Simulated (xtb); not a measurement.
CdI, doublet, at a GFN2-xTB geometry (such geometries of metal compounds can be far from the true shape) (the spin is typed, not shown lowest).

Input for xtb:
```
$ xtb mol.xyz --gfn 2 --uhf 1 --opt --json

# file mol.xyz
2

Cd    -0.00000000    -0.00000000    -1.49381317
I      0.00000000     0.00000000     1.35288740
```

### Question
What does this run give for the dipole moment, total energy at the end of the optimisation?

### Answer

The dipole moment is 6.79 D and the total energy at the end of the optimisation is -4.4093 Eh.
